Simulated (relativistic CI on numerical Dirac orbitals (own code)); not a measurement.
A reference radial Dirac CI calculation of Es91+ gave the lowest total energy -19364.41456 Ha in 7 SCF steps, from this input:

```
atom Es  Z=99  charge=91  electrons=8
nucleus A=252  rms_radius_fm=5.8505
hamiltonian dirac-coulomb  breit=on  qed=on  c_scale=1
orbitals kli  potential=per-configuration
slater_scale 1
correlation none
mixing on
grid step=0.0125 r_max=2
scf mixing=0.4 start=green max_iterations=150 tolerance=2e-08 node_fill=0.05
configurations
  [He] 2s2 2p4
end
```

One setting was then changed, and the output read:

```
SCF 1: [He] 2s2 2p4
 iter      energy (Ha)   residual   last orbital (Ha)
    1    -19257.482328   3.87e+00  -1251.74532
    2    -19265.491703   2.32e+00  -1201.58816
    3    -19269.924357   2.92e-02  -1129.08174
    4    -19269.923675   2.26e-03  -1129.39167
    5    -19269.923794   2.14e-05  -1129.32701
    6    -19269.923796   1.86e-06  -1129.32763
    7    -19269.923796   1.36e-08  -1129.32758
orbital energies (Ha): 1s -5510.8277  2s -1364.0276  2p1/2 -1343.9787  2p3/2 -1129.3276
configuration averages (Ha): Dirac-Coulomb, Breit, QED
  2p4                         -19269.923796   29.094091   31.719928
levels: no., configuration, term, J, E (cm-1), weight
   1 2p4                    3P   2                0.0  0.67
   2 2p4                    1S   0           791198.0  0.66
   3 2p4                    3P   1         46038242.2  1.00
   4 2p4                    1D   2         46160586.5  0.67
   5 2p4                    3P   0         92821526.8  0.66
lowest total energy -19349.606316 Ha
end: converged
```

Question: Which setting was changed?
A. SCF mixing
B. charge
C. nuclear radius
D. configuration list

Answer: C. The nuclear radius 7.6056 fm.
